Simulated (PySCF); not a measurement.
Species: CoCp(C2H4)2, C9H13Co (singlet state).
Structure used (PBE0-D3(BJ)/def2-SVP), in Å, numbered top down from 1:
```xyz
23
C9H13Co angstrom
Co    -0.0054    0.0075   -0.0488
C     -1.1949    0.2663    1.6193
C     -0.1344    1.2112    1.6557
C      1.0760    0.4701    1.6600
C      0.7613   -0.9243    1.6799
C     -0.6428   -1.0509    1.6586
H     -2.2579    0.5009    1.5745
H     -0.2320    2.2949    1.6507
H      2.0809    0.8896    1.6585
H      1.4795   -1.7422    1.6900
H     -1.2059   -1.9823    1.6466
C      1.4044    0.7454   -1.2702
C      1.4539   -0.6570   -1.2516
H      0.9983    1.2701   -2.1381
H      2.1296    1.3327   -0.7000
H      2.2197   -1.1721   -0.6642
H      1.0892   -1.2339   -2.1050
C     -1.3978   -0.7376   -1.2829
C     -1.4213    0.6652   -1.3062
H     -0.9873   -1.2987   -2.1260
H     -2.1443   -1.2900   -0.7041
H     -2.1855    1.2164   -0.7506
H     -1.0261    1.2083   -2.1679
```

Method: PBE0-D3(BJ)/def2-SVP geometry optimisation, gas phase (PySCF).

Take the most abundant isotopes and a rigid rotor. The values belong to one conformer.

What are A, B and C (GHz)?

Ia = 270.64, Ib = 365.46, Ic = 447.57 u·Å²; 505379 MHz·u·Å²/I gives 1867, 1383 and 1129 MHz, that is A = 1.8673, B = 1.3829, C = 1.1292 GHz.

Classify the top.

An asymmetric top; Ray's κ = -0.313.

Is it planar, by Δ = Ic − Ia − Ib?

Not planar: Δ = Ic − Ia − Ib = -188.52 u·Å². For a rigid frame Δ = −2 Σ m c², so Σ m c² = 94.26 u·Å² lies off the ab plane: 26.04 from hydrogen and 68.22 from heavier atoms. The atom farthest from that plane is 2.31 Å away.

Give the other two planar moments, Paa and Pbb, and the rms extents of the mass along the axes.

Paa = Σ m a² = (Ib + Ic − Ia)/2 = 271.19 and Pbb = Σ m b² = (Ia + Ic − Ib)/2 = 176.38 u·Å². With the mass M = 180.03 u, the rms extents √(P/M) along a, b and c are 1.23, 0.99, 0.72 Å.

Which lines would a microwave search look for?

The dipole components are |μa| = 0.54 D, |μb| = 0.01 D, |μc| = 0.04 D. Intensities carry the squares of the components, which stand as 1.00 : 0.00 : 0.00 (a : b : c). Some lines, for components of 0.1 D or more:

```json
{"type": "a", "branch": "Q", "J(Ka,Kc)": "2(1,1) ← 2(1,2)", "MHz": "761", "lower level (cm⁻¹)": "0.259"}
{"type": "a", "branch": "R", "J(Ka,Kc)": "1(0,1) ← 0(0,0)", "MHz": "2512", "lower level (cm⁻¹)": "0.000"}
{"type": "a", "branch": "R", "J(Ka,Kc)": "2(1,2) ← 1(1,1)", "MHz": "4770", "lower level (cm⁻¹)": "0.100"}
{"type": "a", "branch": "R", "J(Ka,Kc)": "2(0,2) ← 1(0,1)", "MHz": "4947", "lower level (cm⁻¹)": "0.084"}
{"type": "a", "branch": "R", "J(Ka,Kc)": "2(1,1) ← 1(1,0)", "MHz": "5278", "lower level (cm⁻¹)": "0.108"}
```

Stationary, but not proved a minimum. Constants of a rigid frame at the computed geometry: no zero-point averaging, no centrifugal distortion.

The PBE0-D3(BJ)/def2-SVP geometry optimisation behind this (23 atoms in its input) took 5.2 min (wall time) on 2 threads of Intel Xeon Platinum 8488C, with a peak memory of 1.3 GiB. The host was shared with other jobs, which can slow a run.
